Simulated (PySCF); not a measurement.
This PySCF input asks for the NMR shieldings of `CC1=C[SiH2][C@H]1C[SiH2]Cl`, C5H11ClSi2; the geometry comes from GFN2-xTB.

```python
import basis_set_exchange as bse
import numpy as np
from pyscf import gto, dft
from pyscf.prop import nmr

atoms = """
C    -1.964407    1.420793    0.821344
C    -1.458144    0.258755    0.048541
C    -2.018789   -0.433065   -0.953919
Si   -0.570827   -1.611901   -1.169244
C    -0.112198   -0.403969    0.270970
C     1.080158    0.531166    0.094088
Si    2.751327   -0.345891    0.275859
Cl    4.227476    1.000077   -0.041972
H    -1.338118    2.295695    0.642169
H    -1.928234    1.204457    1.889603
H    -2.987515    1.660958    0.539021
H    -2.991697   -0.265206   -1.388406
H     0.239746   -1.485529   -2.379541
H    -0.734596   -3.014746   -0.790810
H    -0.057982   -0.860441    1.263825
H     1.017613    1.337666    0.833353
H     1.009048    1.011290   -0.886212
H     2.908420   -1.417026   -0.706203
H     2.918915   -0.873832    1.630072
"""
names = dict.fromkeys(["C", "Si", "Cl", "H"], "pcSseg-1")
basis = {el: gto.basis.parse(bse.get_basis(n, elements=[el], fmt="nwchem")) for el, n in names.items()}
mol = gto.M(atom=atoms, basis=basis, charge=0, verbose=0)
mf = dft.RKS(mol, xc="PBE0")
mf.grids.level = 2
mf.grids.alignment = dft.numint.BLKSIZE   # the property module wants whole blocks of grid points
mf.conv_tol = 1e-9
mf.kernel()

calc = nmr.RKS(mf)   # GIAO
C = mf.mo_coeff
Co = C[:, mf.mo_occ > 0]
resp = mf.gen_response(singlet=True, hermi=2)
def vind(x):   # induced exchange potential for any number of trial vectors
    d = np.einsum("pi,xij,qj->xpq", C, 2 * x.reshape(-1, C.shape[1], Co.shape[1]), Co, optimize=True)
    return np.einsum("xpq,pi,qj->xij", resp(d - d.transpose(0, 2, 1)), C, Co, optimize=True).ravel()
mo1, _ = nmr.rhf.solve_mo1(calc, with_cphf=vind)
sigma = calc.kernel(mo1)
for i, s in enumerate(sigma):   # ppm
    print("%2d %-2s %9.2f" % (i, mol.atom_pure_symbol(i), np.trace(s) / 3))
```

Question: Give the expected output.

Answer: 
```
 0 C     164.92
 1 C       7.00
 2 C      54.73
 3 Si    394.11
 4 C     156.38
 5 C     163.61
 6 Si    363.58
 7 Cl   1010.83
 8 H      29.39
 9 H      29.92
10 H      29.57
11 H      25.95
12 H      27.15
13 H      26.90
14 H      29.88
15 H      29.88
16 H      30.70
17 H      26.69
18 H      26.68
```

These numbers come from an equivalent density-fitted implementation of the same equations, which agrees with the script to about 0.01 ppm for H and up to a few tenths of a ppm for heavy atoms, so last digits may differ.

Question: Turn these shieldings into chemical shifts. Chemical shifts δ = σref − σ; 13C (σref 186.93) and 29Si (σref 349.16) and 1H (σref 31.72) against TMS; 35Cl (σref 949.78) against HCl, all at this level.

Answer: Averaging equivalent atoms: C 1: 179.9; C 2: 132.2; C 4: 30.5; C 5: 23.3; C 0: 22.0; Si 6: -14.4; Si 3: -44.9; Cl 7: -61; H 11: 5.77; H 18: 5.03; H 17: 5.03; H 13: 4.82; H 12: 4.56; H 8/9/10: 2.09; H 15: 1.84; H 14: 1.83; H 16: 1.01 ppm. 

Size and cost of the density-fitted run: 212 basis functions, 120 s wall time on 1 thread of an Intel Xeon, shared host; peak memory 1 GiB.
